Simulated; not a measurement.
The gradient vanishes at this geometry of CH4B2.

```xyz
7

B     -0.0925    -0.0060    -0.0093
C     -1.4869    -0.1001    -0.1434
B      1.4957     0.1008     0.1441
H     -1.9999    -1.0431    -0.3534
H     -2.1513     0.7633    -0.0464
H      2.0331     1.1526     0.3760
H      2.2020    -0.8673     0.0325
```
Charge 0, spin multiplicity 1.

Q: Minimum or saddle, according to PBE/def2-TZVP, restricted as run?

A: Minimum. Modes (cm⁻¹): 203, 227, 475, 562, 761, 763 (the lowest ones). Another start of this set ends 128.0 kJ/mol lower at this level (bonds 1 B–B, 2 B–C, 4 B–H, 1 C–H; C2v).
